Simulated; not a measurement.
Reactions of `NC#C[SeH]`.

Isolated molecules relaxed with PBE0-D4/def2-TZVP; ΔE leaves out vibrations. CCSD(T)/CBS is the MP2 limit (def2-TZVPP, def2-QZVPP) plus CCSD(T) − MP2 in def2-TZVPP, frozen cores. This one scheme is used for every species. For Se outer-core shells are correlated without core-valence functions, which leaves a few kJ/mol of doubt a bond. Scalar relativity is left out up to krypton. One conformer a species, not always the lowest.

(1) Order these by ΔE at CCSD(T)/CBS, lowest first. (Best estimate.)
A. `NC#C[SeH]` + `C=CC` → `C=C(C)[SeH]` + `C#CN`
B. `NC#C[SeH]` + `[SeH][SiH2][SeH]` → `[SeH][SiH]([SeH])[SeH]` + `C#CN`
C. `NC#C[SeH]` + CH₃SH → `CSC#C[SeH]` + NH₃
D. `NC#C[SeH]` + `FCS` → `FC(S)[SeH]` + `C#CN`
E. `NC#C[SeH]` + `FC(F)F` → `FC(F)(F)[SeH]` + `C#CN`
F. `NC#C[SeH]` + H₂O → `NC#CO` + H₂Se
G. `NC#C[SeH]` + `CO[SiH2]C` → `CO[SiH](C)[SeH]` + `C#CN`

Largest T1 diagnostic: 0.013, for `NC#CO`.

## Answers

(1) G (-28.3 kcal/mol), B (-25.5 kcal/mol), C (-9.3 kcal/mol), A (-1.1 kcal/mol), D (+3.2 kcal/mol), E (+6.8 kcal/mol), F (+18.9 kcal/mol).

Wall times of runs on species here: PBE0-D4/def2-TZVP vibrational analysis (15 runs), 0.8 s to 4.3 min each. They ran on 2 to 4 threads of various AMD EPYC, Arm Neoverse and Intel Xeon processors (where recorded). Some shared hosts; development build.
